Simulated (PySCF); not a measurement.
Dipole moment (D) of eight silicon and germanium compounds: PBE beside M06-2X, computed with PySCF for isolated molecules in the bases named; differences from unrounded values. The eight are the first of their class met in an unordered collection, after screening for sound electronic states; none was chosen by its value, except that the dipole had to exceed 0.05 D. Each molecule has one DFT geometry for both levels.

```json
[
 {"molecule": "F₄H₂SSi₂, SMILES F[SiH2]S[Si](F)(F)F", "basis": "def2-TZVP", "M06-2X": "2.48"},
 {"molecule": "CH8N2Si3, SMILES N[Si@H]1[SiH2]C(=N1)[SiH3]", "basis": "def2-TZVP", "M06-2X": "1.74"},
 {"molecule": "CH6ClGeN, SMILES [CH3][Ge@H]([NH2])[Cl]", "basis": "def2-TZVP", "M06-2X": "1.85"},
 {"molecule": "Si(H)(F)(Br)(OMe) (CH4BrFOSi), SMILES CO[SiH](F)Br", "basis": "def2-TZVP", "M06-2X": "2.30"},
 {"molecule": "C3H5NSi2, SMILES C#CC1=N[SiH2][SiH2]1", "basis": "def2-TZVP", "M06-2X": "1.96"},
 {"molecule": "1,3-oxasiletane-2,4-dione (C₂H₂O₃Si), SMILES O=C1OC(=O)[SiH2]1", "basis": "def2-TZVP", "M06-2X": "4.25"},
 {"molecule": "CH8N2Si2, SMILES N[Si@H]1NC[SiH2]1", "basis": "def2-TZVP", "M06-2X": "1.09"},
 {"molecule": "C4H10OSi, SMILES C([C@H]([SiH3])CO)=C", "basis": "def2-TZVP", "M06-2X": "1.59"}
]
```

Question: Estimate the PBE values and say how PBE differs from M06-2X over the set. (An estimate is asked for; the answer gives what the named calculation found.)

Answer: 
```json
[
 {"molecule": "F₄H₂SSi₂, SMILES F[SiH2]S[Si](F)(F)F", "PBE": "2.14", "difference": "-0.34"},
 {"molecule": "CH8N2Si3, SMILES N[Si@H]1[SiH2]C(=N1)[SiH3]", "PBE": "1.82", "difference": "0.08"},
 {"molecule": "CH6ClGeN, SMILES [CH3][Ge@H]([NH2])[Cl]", "PBE": "1.91", "difference": "0.06"},
 {"molecule": "Si(H)(F)(Br)(OMe) (CH4BrFOSi), SMILES CO[SiH](F)Br", "PBE": "2.08", "difference": "-0.22"},
 {"molecule": "C3H5NSi2, SMILES C#CC1=N[SiH2][SiH2]1", "PBE": "1.63", "difference": "-0.33"},
 {"molecule": "1,3-oxasiletane-2,4-dione (C₂H₂O₃Si), SMILES O=C1OC(=O)[SiH2]1", "PBE": "3.45", "difference": "-0.79"},
 {"molecule": "CH8N2Si2, SMILES N[Si@H]1NC[SiH2]1", "PBE": "1.38", "difference": "0.29"},
 {"molecule": "C4H10OSi, SMILES C([C@H]([SiH3])CO)=C", "PBE": "1.56", "difference": "-0.03"}
]
```
PBE lies below M06-2X in 5 and above it in 3 of the eight; the mean signed difference is -0.16 and the largest -0.79 D.
